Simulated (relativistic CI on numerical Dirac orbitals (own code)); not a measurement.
Method of calculation: Dirac-Coulomb-Breit CI, KLI orbitals optimised for each configuration, QED by a radiative potential, unscaled Slater integrals (own radial code, finite nucleus).

CI space (outside the closed core [Ne]): 3s2.3p6.3d5, 3s2.3p5.3d6, 3s2.3p4.3d7, 3s.3p6.3d6, 3p6.3d7, 3s.3p5.3d7, 3s2.3p6.3d4.4s, 3s2.3p6.3d4.4p, 3s2.3p4.3d6.4s, 3s2.3p6.3d4.4d, 3s2.3p5.3d5.4s, 3s2.3p4.3d6.4p, 3s2.3p6.3d4.4f, 3s2.3p5.3d5.4p, 3s2.3p6.3d3.4s2, 3s.3p5.3d6.4s, 3s2.3p6.3d3.4s.4p, 3s.3p5.3d6.4p, 3s.3p6.3d5.4s, 3s2.3p5.3d4.4s2. Levels of other configurations are missing.

At this charge energies of transitions that change n are usually good to better than 1 %, and those within a shell (Δn = 0) to a few per cent.

Outline of the computed level scheme of Md LXXIX. Lowest level of each configuration: 3s2.3p6.3d5 2D_5/2 at 0.000 eV; 3s2.3p5.3d6 4G°_11/2 at 771.862 eV.

Some strong electric-dipole decays among the lowest 45 levels: 3s2.3p5.3d6 2D°_5/2 → 3s2.3p6.3d5 2D_5/2 (7.4e+12 s⁻¹); 3s2.3p5.3d6 2P°_3/2 → 3s2.3p6.3d5 2D_5/2 (6.3e+12 s⁻¹); 3s2.3p5.3d6 4D°_7/2 → 3s2.3p6.3d5 2D_5/2 (2.2e+12 s⁻¹); 3s2.3p5.3d6 4D°_7/2 → 3s2.3p6.3d5 2D_5/2 (6.3e+11 s⁻¹); 3s2.3p5.3d6 2P°_3/2 → 3s2.3p6.3d5 2D_5/2 (1.0e+11 s⁻¹); 3s2.3p5.3d6 2P°_1/2 → 3s2.3p6.3d5 4D_3/2 (4.4e+10 s⁻¹); 3s2.3p5.3d6 2D°_5/2 → 3s2.3p6.3d5 4G_7/2 (3.8e+10 s⁻¹); 3s2.3p5.3d6 4G°_11/2 → 3s2.3p6.3d5 2H_11/2 (3.6e+10 s⁻¹).

LS names give the leading component of a level, which can be under half, so a name can repeat, a term be missing and a line seem to break the LS rules.

The run behind this took 17 s (wall time) on one thread (processor not recorded).
